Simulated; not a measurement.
C₁₄H₁₆O₂W⁺, that is W(C6H5OMe)2 with one electron fewer. Charge 1, multiplicity 2. Geometry PBE-D4/def2-SVP, that of the neutral singlet.

```xyz
33

W     0.067   -0.034   -0.100
C     1.635    0.218    1.628
O     2.002    1.339    2.317
C     2.817    2.287    1.652
C     0.474   -0.457    2.111
C     0.029   -1.676    1.484
C     0.766   -2.196    0.376
C     1.849   -1.462   -0.185
C     2.266   -0.214    0.412
H     2.881    3.170    2.316
H     2.365    2.589    0.679
H     3.848    1.906    1.470
H    -0.046   -0.045    2.988
H    -0.829   -2.228    1.896
H     0.421   -3.115   -0.123
H     2.372   -1.840   -1.077
H     3.136    0.318    0.002
C    -2.156    0.052   -0.850
O    -3.232   -0.703   -0.479
C    -3.293   -2.041   -0.939
C    -1.871    1.179   -0.024
C    -0.785    2.067   -0.355
C    -0.001    1.801   -1.519
C    -0.203    0.612   -2.275
C    -1.260   -0.306   -1.915
H    -4.149   -2.514   -0.420
H    -2.358   -2.593   -0.688
H    -3.467   -2.103   -2.037
H    -2.518    1.371    0.845
H    -0.606    2.970    0.248
H     0.844    2.462   -1.768
H     0.446    0.384   -3.135
H    -1.441   -1.195   -2.536
```

In the def2 sets W takes a core potential; there is no spin–orbit coupling. Single mean-field runs in def2-TZVP are fitted with def2-universal-jkfit.

(1) Estimate the α-spin orbital energies around the gap (eV) with PBE-D4/def2-TZVP, revPBE-D4/def2-TZVP, r2SCAN-D4/def2-TZVP, PBE0-D4/def2-TZVP, ωB97X-V/def2-TZVP.

## Answers

(1) 
| orbital | PBE-D4/def2-TZVP | revPBE-D4/def2-TZVP | r2SCAN-D4/def2-TZVP | PBE0-D4/def2-TZVP | ωB97X-V/def2-TZVP |
| --- | --- | --- | --- | --- | --- |
| HOMO−9 | -12.12 | -12.05 | -12.37 | -13.42 | -15.86 |
| HOMO−8 | -11.72 | -11.66 | -12.04 | -13.23 | -15.68 |
| HOMO−7 | -11.69 | -11.63 | -11.98 | -13.15 | -15.58 |
| HOMO−6 | -11.58 | -11.52 | -11.86 | -12.87 | -15.20 |
| HOMO−5 | -11.40 | -11.33 | -11.63 | -12.60 | -14.93 |
| HOMO−4 | -10.26 | -10.19 | -10.50 | -11.53 | -13.79 |
| HOMO−3 | -10.14 | -10.07 | -10.37 | -11.37 | -13.62 |
| HOMO−2 | -9.03 | -8.95 | -9.20 | -9.93 | -11.93 |
| HOMO−1 | -8.92 | -8.85 | -9.10 | -9.85 | -11.87 |
| HOMO | -8.57 | -8.51 | -8.91 | -9.79 | -11.79 |
| LUMO | -5.66 | -5.57 | -5.50 | -4.86 | -2.94 |
| LUMO+1 | -5.63 | -5.54 | -5.46 | -4.83 | -2.91 |
| LUMO+2 | -4.05 | -3.96 | -3.75 | -2.92 | -1.14 |
| LUMO+3 | -3.87 | -3.78 | -3.56 | -2.89 | -0.63 |
| LUMO+4 | -3.68 | -3.60 | -3.32 | -2.75 | -0.50 |
| LUMO+5 | -3.44 | -3.35 | -3.12 | -2.44 | -0.42 |
| β HOMO | -8.62 | -8.53 | -8.63 | -9.43 | -11.43 |
| β LUMO | -7.47 | -7.36 | -7.14 | -6.30 | -4.05 |

Wall-clock times with 33 atoms in the input: PBE-D4/def2-TZVP single point, 12 s; revPBE-D4/def2-TZVP single point, 14 s; r2SCAN-D4/def2-TZVP single point, 16 s; PBE0-D4/def2-TZVP single point, 17 s; wB97X-V/def2-TZVP single point, 28 s. They ran on one NVIDIA H100 GPU, with 2 threads of AMD EPYC 7R13. Launch command: `dft run in.yaml --threads 2 --pin off --events-out ev --progress --plain --max-ram 32768MiB --backend cuda --devices 0, --max-vram 18GiB`. The times give a sense of scale, and aren't a controlled comparison. The hosts and some GPUs were shared with other jobs. The program was a development build.
